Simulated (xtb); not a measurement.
Someone meant to run GFN2-xTB (xtb) on H₄Al₂F₄N₂, singlet, geometry from GFN2-xTB (such geometries of metal compounds can be far from the true shape), atoms displaced at random by about 0.06 Å a coordinate.

Here is a job for xtb.
```
$ xtb mol.xyz --gfn 2 --chrg 0 --uhf 0 --opt --cycles 2 --json

# file mol.xyz
12

Al     1.33220166    -0.01521026    -0.11196667
Al    -1.34466672     0.09657490     0.06237933
N      0.00191514     1.45892425     0.02099527
H      0.05147074     1.98542337    -0.92345816
H     -0.03668040     2.03399291     0.81052181
F      2.07636500     0.06005476     1.42502530
F      2.21548671    -0.12860888    -1.49059680
N      0.02578225    -1.47347487    -0.02338120
H      0.03372161    -1.99290734    -0.77371922
H     -0.00074642    -1.96085153     0.83696906
F     -2.08266800     0.07221131     1.52362575
F     -2.12448803     0.06278463    -1.38345763
```

It wrote (shortened):

```
largest (>0.10) Wiberg bond orders for each atom

 ---------------------------------------------------------------------------
     #   Z sym  total        # sym  WBO       # sym  WBO       # sym  WBO
 ---------------------------------------------------------------------------
     1  13 Al   3.939 --     7 F    1.154     6 F    1.137     8 N    0.742
                             3 N    0.708
     2  13 Al   3.943 --    11 F    1.157    12 F    1.148     3 N    0.739
                             8 N    0.703
     3   7 N    3.421 --     4 H    0.897     5 H    0.896     2 Al   0.739
                             1 Al   0.708
     4   1 H    0.952 --     3 N    0.897
     5   1 H    0.950 --     3 N    0.896
     6   9 F    1.223 --     1 Al   1.137
     7   9 F    1.240 --     1 Al   1.154
     8   7 N    3.421 --     9 H    0.898    10 H    0.896     1 Al   0.742
                             2 Al   0.703
     9   1 H    0.951 --     8 N    0.898
    10   1 H    0.951 --     8 N    0.896
    11   9 F    1.243 --     2 Al   1.157
    12   9 F    1.234 --     2 Al   1.148
 ---------------------------------------------------------------------------

Topologies differ in total number of bonds
Writing topology from bond orders to xtbtopo.mol

molecular dipole:
                 x           y           z       tot (Debye)
 q only:       -0.057       0.010      -0.066
   full:       -0.068       0.020      -0.085       0.281
molecular quadrupole (traceless):
                xx          xy          yy          xz          yz          zz
 q only:      -13.291       0.285      17.673      -0.089      -0.459      -4.382
  q+dip:      -17.604       0.393      21.394      -0.138      -0.489      -3.790
   full:      -15.011       0.259      22.738      -0.103      -0.748      -7.727

optimized geometry written to: xtbopt.xyz

           -------------------------------------------------
          | TOTAL ENERGY              -29.417862767442 Eh   |
          | GRADIENT NORM               0.018742118971 Eh/α |
          | HOMO-LUMO GAP               7.559893972104 eV   |
           -------------------------------------------------

normal termination of xtb
```

Find the mistake and give the fix.

--cycles 2 stops the optimiser early. The run doesn't converge: `*** FAILED TO CONVERGE GEOMETRY OPTIMIZATION IN 2 ITERATIONS ***`. Mend: leave the default.
```diff
-$ xtb mol.xyz --gfn 2 --chrg 0 --uhf 0 --opt --cycles 2 --json
+$ xtb mol.xyz --gfn 2 --chrg 0 --uhf 0 --opt --json
```
The mended run converges to -29.41882 Eh.
